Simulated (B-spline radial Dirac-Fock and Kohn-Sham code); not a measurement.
**Magnetic form factor of the 4d shell of Pa⁵³⁺**

System: protactinium as Pa⁵³⁺ in the configuration [Kr] 4d2.

Calculated with an atomic code on a B-spline grid, using configuration-average Dirac-Fock orbitals. ⟨j_K⟩ is the integral of the 4d radial density with the spherical Bessel function j_K(4πsr), s = sin θ/λ.

| s (Å⁻¹) | ⟨j0⟩ | ⟨j2⟩ | ⟨j4⟩ |
| --- | --- | --- | --- |
| 0 | 1.0000 | 0.0000 | 0.0000 |
| 0.05 | 0.9980 | 0.0008 | 0.0000 |
| 0.1 | 0.9919 | 0.0032 | 0.0000 |
| 0.15 | 0.9820 | 0.0072 | 0.0000 |
| 0.2 | 0.9681 | 0.0127 | 0.0001 |
| 0.25 | 0.9506 | 0.0196 | 0.0001 |
| 0.3 | 0.9295 | 0.0278 | 0.0003 |
| 0.35 | 0.9052 | 0.0372 | 0.0005 |
| 0.4 | 0.8777 | 0.0477 | 0.0009 |
| 0.45 | 0.8475 | 0.0591 | 0.0014 |
| 0.5 | 0.8148 | 0.0713 | 0.0020 |
| 0.6 | 0.7433 | 0.0971 | 0.0040 |
| 0.7 | 0.6656 | 0.1238 | 0.0071 |
| 0.8 | 0.5847 | 0.1499 | 0.0114 |
| 0.9 | 0.5032 | 0.1742 | 0.0170 |
| 1 | 0.4234 | 0.1955 | 0.0240 |
| 1.1 | 0.3476 | 0.2129 | 0.0323 |
| 1.2 | 0.2775 | 0.2257 | 0.0417 |
| 1.4 | 0.1593 | 0.2363 | 0.0628 |
| 1.6 | 0.0744 | 0.2276 | 0.0847 |

Radial moments of the shell: ⟨r²⟩ = 0.1096, ⟨r⁴⟩ = 0.01749, ⟨r⁶⟩ = 0.003633 in powers of bohr.
